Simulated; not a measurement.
The numbers below are computed, except where a source is named.
Species: Rg. Configuration: [Rn] 5f14 6d9.75 7s1.25 (fractional occupations, a model configuration). Code: a radial shooting solver on a logarithmic mesh with Libxc functionals. Model: Dirac Kohn-Sham, PBE, spin-unpolarised, spherical densities, finite nucleus; open shells fill j = l - 1/2 first; Fermi nuclear charge, rms radius 6.05 fm (estimated from 0.836 A^(1/3) + 0.57 fm).

Unscreened Slater integrals over Kohn-Sham orbitals (hartree). Large and small components are both included. Empty in this configuration: 7p1/2.

| integral | value |
|---|---|
| F0(6d5/2,6d5/2) | 0.47136 |
| F2(6d5/2,6d5/2) | 0.24327 |
| F4(6d5/2,6d5/2) | 0.16034 |
| F0(6d5/2,6d3/2) | 0.49295 |
| F2(6d5/2,6d3/2) | 0.25460 |
| G2(6d5/2,6d3/2) | 0.25300 |
| G4(6d5/2,6d3/2) | 0.16745 |
| F0(6d5/2,7s1/2) | 0.39315 |
| G2(6d5/2,7s1/2) | 0.14922 |
| F0(6d5/2,6p3/2) | 0.55470 |
| F2(6d5/2,6p3/2) | 0.26521 |
| G1(6d5/2,6p3/2) | 0.29982 |
| G3(6d5/2,6p3/2) | 0.18720 |
| F0(6d5/2,7p1/2) | 0.31426 |
| G3(6d5/2,7p1/2) | 0.069577 |
| F0(6d3/2,6d3/2) | 0.51778 |
| F2(6d3/2,6d3/2) | 0.27033 |
| F0(6d3/2,7s1/2) | 0.40416 |
| G2(6d3/2,7s1/2) | 0.13269 |
| F0(6d3/2,6p3/2) | 0.59115 |
| F2(6d3/2,6p3/2) | 0.29632 |
| G1(6d3/2,6p3/2) | 0.35413 |
| G3(6d3/2,6p3/2) | 0.22097 |
| F0(6d3/2,7p1/2) | 0.31976 |
| G1(6d3/2,7p1/2) | 0.085296 |
| F0(7s1/2,7s1/2) | 0.35194 |
| F0(7s1/2,6p3/2) | 0.43102 |
| G1(7s1/2,6p3/2) | 0.059579 |
| F0(7s1/2,7p1/2) | 0.29383 |
| G1(7s1/2,7p1/2) | 0.18111 |
| F0(6p3/2,6p3/2) | 0.71089 |
| F2(6p3/2,6p3/2) | 0.38878 |
| F0(6p3/2,7p1/2) | 0.33219 |
| G2(6p3/2,7p1/2) | 0.020698 |
| F0(7p1/2,7p1/2) | 0.25762 |

The run behind this took 0.25 s on one thread (processor not recorded).
